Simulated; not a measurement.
Values are calculated unless marked as measured or tabulated.
Species: the rutherfordium ion Rf7+. Configuration: [Rn] 5f11.

Code: a radial shooting solver on a logarithmic mesh with Libxc functionals. Model: Dirac Kohn-Sham, LDA (Slater exchange, Perdew-Wang correlation), spin-unpolarised, spherical densities, finite nucleus; open shells fill j = l - 1/2 first; Fermi nuclear charge, rms radius 5.95 fm (estimated from 0.836 A^(1/3) + 0.57 fm).

Energy parts (eV):
| part | energy |
|---|---|
| total | -1052599.92 |
| kinetic | 1395904.09 |
| electron-nucleus | -2807366.84 |
| Hartree | 374723.65 |
| exchange-correlation | -15860.82 |

Orbitals (lengths in bohr, moments of r in powers of bohr; <r^-3> diverges for s and p1/2; r(max) is where P^2 peaks; r(90%) holds 90 % of the orbital's charge):
1s1/2: occ. 2; eigenvalue (eV) -157114.0; r(90%) 0.0212; r(max) 0.006363; <r^2> 0.0001816
2s1/2: occ. 2; eigenvalue (eV) -30910.20; r(90%) 0.0741; r(max) 0.03980; <r^2> 0.002616
2p1/2: occ. 2; eigenvalue (eV) -30009.63; r(90%) 0.0632; r(max) 0.02713; <r^2> 0.001737
2p3/2: occ. 4; eigenvalue (eV) -22825.99; r(90%) 0.0792; r(max) 0.03778; <r^-3> 55670; <r^2> 0.002889
3s1/2: occ. 2; eigenvalue (eV) -8174.891; r(90%) 0.180; r(max) 0.1134; <r^2> 0.01707
3p1/2: occ. 2; eigenvalue (eV) -7746.047; r(90%) 0.172; r(max) 0.1039; <r^2> 0.01507
3p3/2: occ. 4; eigenvalue (eV) -6039.047; r(90%) 0.202; r(max) 0.1247; <r^-3> 14590; <r^2> 0.02106
3d3/2: occ. 4; eigenvalue (eV) -5362.828; r(90%) 0.179; r(max) 0.09486; <r^-3> 2630; <r^2> 0.01555
3d5/2: occ. 6; eigenvalue (eV) -5045.481; r(90%) 0.187; r(max) 0.1002; <r^-3> 1863; <r^2> 0.01710
4s1/2: occ. 2; eigenvalue (eV) -2302.953; r(90%) 0.375; r(max) 0.2511; <r^2> 0.07735
4p1/2: occ. 2; eigenvalue (eV) -2099.361; r(90%) 0.374; r(max) 0.2457; <r^2> 0.07576
4p3/2: occ. 4; eigenvalue (eV) -1627.453; r(90%) 0.430; r(max) 0.2847; <r^-3> 4117; <r^2> 0.1008
4d3/2: occ. 4; eigenvalue (eV) -1306.652; r(90%) 0.429; r(max) 0.2709; <r^-3> 715.7; <r^2> 0.09716
4d5/2: occ. 6; eigenvalue (eV) -1224.965; r(90%) 0.445; r(max) 0.2814; <r^-3> 490.6; <r^2> 0.1046
4f5/2: occ. 6; eigenvalue (eV) -802.0806; r(90%) 0.432; r(max) 0.2327; <r^-3> 129.7; <r^2> 0.09252
4f7/2: occ. 8; eigenvalue (eV) -778.8497; r(90%) 0.440; r(max) 0.2371; <r^-3> 119.2; <r^2> 0.09588
5s1/2: occ. 2; eigenvalue (eV) -625.2407; r(90%) 0.739; r(max) 0.5060; <r^2> 0.3083
5p1/2: occ. 2; eigenvalue (eV) -538.3215; r(90%) 0.763; r(max) 0.5138; <r^2> 0.3247
5p3/2: occ. 4; eigenvalue (eV) -410.2826; r(90%) 0.879; r(max) 0.5896; <r^-3> 1111; <r^2> 0.4310
5d3/2: occ. 4; eigenvalue (eV) -282.6751; r(90%) 0.964; r(max) 0.6177; <r^-3> 169.7; <r^2> 0.5046
5d5/2: occ. 6; eigenvalue (eV) -263.7282; r(90%) 1.00; r(max) 0.6405; <r^-3> 114.0; <r^2> 0.5450
6s1/2: occ. 2; eigenvalue (eV) -171.6644; r(90%) 1.54; r(max) 1.028; <r^2> 1.338
6p1/2: occ. 2; eigenvalue (eV) -142.4767; r(90%) 1.67; r(max) 1.092; <r^2> 1.550
5f5/2: occ. 6; eigenvalue (eV) -118.2320; r(90%) 1.31; r(max) 0.7218; <r^-3> 19.89; <r^2> 0.8604
6p3/2: occ. 4; eigenvalue (eV) -116.8762; r(90%) 1.94; r(max) 1.271; <r^-3> 217.3; <r^2> 2.092
5f7/2: occ. 5; eigenvalue (eV) -114.8045; r(90%) 1.34; r(max) 0.7357; <r^-3> 17.93; <r^2> 0.8986

The highest occupied level is 5f7/2 at -114.80 eV. Summed over all electrons, <r^2> = 35.46 bohr^2, which gives a Langevin (diamagnetic) susceptibility term of -28.1 x 10^-6 cm^3/mol. The density falls to 0.001 e/bohr^3 at r = 2.76 bohr. The electron density at the nucleus is 1.711e+07 e/bohr^3.

Timing: the calculation behind this needed 0.21 s on one thread (processor not recorded).
